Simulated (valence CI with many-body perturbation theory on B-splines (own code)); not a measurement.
Values are calculated unless marked as measured or tabulated.
## Hs LXVIII in three bases

Method: configuration interaction combined with many-body perturbation theory (CI+MBPT): five valence electrons over a frozen Dirac-Fock core [Kr], a basis of 7 s, 7 p, 8 d, 6 f, 4 g, 1 h functions for each j, with the one-electron correlation potential Σ1, the two-electron term Σ2, the three-electron term Σ3, Breit, model QED; selected CI, second order for the rest, scaled by the run's own slope (own B-spline code, finite nucleus).

No measured spectrum was set against this ion. As an estimate, large intervals hold to a few tenths of a per cent, small ones and those within an open d or f shell to about a per cent. The list stops below the first excitations out of the core. Only levels of the ground parity were solved; by the run's estimate the other parity begins above the list, which can be wrong where configurations are misplaced.

The reference run has the lowest level (4d3/2^4 4d5/2) J=5/2 and an ionisation energy of 4794.90 eV. Its largest variational space holds 19999 state functions.

Levels are named by their leading jj configuration (3d3/2^4 stands for four electrons in 3d with j = 3/2), which in mixed levels can hold well under half, so a name can repeat and another be missing. Letters in brackets count levels of one name in rising energy.

Changed runs:
A. basis 6 s, 6 p, 5 d, 5 f, 1 g
B. basis 5 s, 5 p, 4 d, 4 f

Excitation energies of the reference run in cm⁻¹, and shifts in cm⁻¹:

| Level | Reference | A | B |
| --- | --- | --- | --- |
| (4d3/2^3 4d5/2^2) J=5/2 [a] | 980269 | -307 | -778 |
| (4d3/2^3 4d5/2^2) J=7/2 [a] | 1039250 | -151 | +55 |
| (4d3/2^3 4d5/2^2) J=3/2 [a] | 1050030 | -135 | +23 |
| (4d3/2^3 4d5/2^2) J=11/2 | 1050430 | -33 | +75 |
| (4d3/2^3 4d5/2^2) J=9/2 | 1079420 | -72 | +557 |
| (4d3/2^3 4d5/2^2) J=5/2 [b] | 1101450 | -24 | +983 |
| (4d3/2^3 4d5/2^2) J=7/2 [b] | 1121610 | +9.5 | +1028 |
| (4d3/2^3 4d5/2^2) J=1/2 | 1129790 | -28 | +1213 |
| (4d3/2^3 4d5/2^2) J=3/2 [b] | 1226660 | +150 | +1797 |
| Ionisation energy (eV) | 4794.90 | -0.08 | -0.23 |

Cost: 3 timed runs behind this needed 39 to 81 s of wall time each, on one thread of Arm Neoverse V1. The hosts were shared with other jobs, which can slow a run.
